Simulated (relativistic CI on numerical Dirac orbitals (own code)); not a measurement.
The 6d ions of charge 5+

These numbers are calculated, not measured: Dirac-Coulomb-Breit CI, KLI orbitals optimised for each configuration, a model potential for QED, valence Slater integrals scaled by 0.85 (own radial code, finite nucleus).

Each species is treated in one configuration, given outside its closed core, with all valence electrons in the open shell. Radial values are for the open shell of highest l, unscaled and averaged over j; ζ includes the Breit term. Labels give the leading LS character, summed over repeated terms.

| Ion | Configuration | Its lowest level | LS weight (%) | ⟨r⟩ (bohr) | ⟨r²⟩ (bohr²) | Next level | E (cm⁻¹) | ζ (cm⁻¹) |
| --- | --- | --- | --- | --- | --- | --- | --- | --- |
| Sg⁵⁺ | 6d | 2D_3/2 | 100 | 1.81 | 3.685 | 2D_5/2 | 14693 | 5863 |
| Bh⁵⁺ | 6d2 | 3F_2 | 83 | 1.756 | 3.467 | 3P_0 | 14520 | 6690 |
| Hs⁵⁺ | 6d3 | 4F_3/2 | 66 | 1.703 | 3.262 | 4F_5/2 | 12806 | 7570 |
| Mt⁵⁺ | 6d4 | 3P_0 | 51 | 1.653 | 3.073 | 5D_1 | 13636 | 8502 |
| Ds⁵⁺ | 6d5 | J = 5/2 (mixed) | 39 | 1.606 | 2.901 | J = 5/2 (mixed) | 15580 | 9487 |
| Rg⁵⁺ | 6d6 | J = 4 (mixed) | 49 | 1.561 | 2.743 | J = 2 (mixed) | 6089.1 | 10530 |
| Cn⁵⁺ | 6d7 | ? | ? | ? | ? | ? | ? | ? |

Task: Fill in the row of Cn⁵⁺.

Result: Its lowest level 4F_9/2; LS weight (%) 68; ⟨r⟩ (bohr) 1.519; ⟨r²⟩ (bohr²) 2.598; Next level J = 3/2 (mixed); E (cm⁻¹) 10440; ζ (cm⁻¹) 11620.

Cost: 7 timed runs behind this needed 0.26 to 0.28 s of wall time each (median 0.27 s), on one thread (processor not recorded).
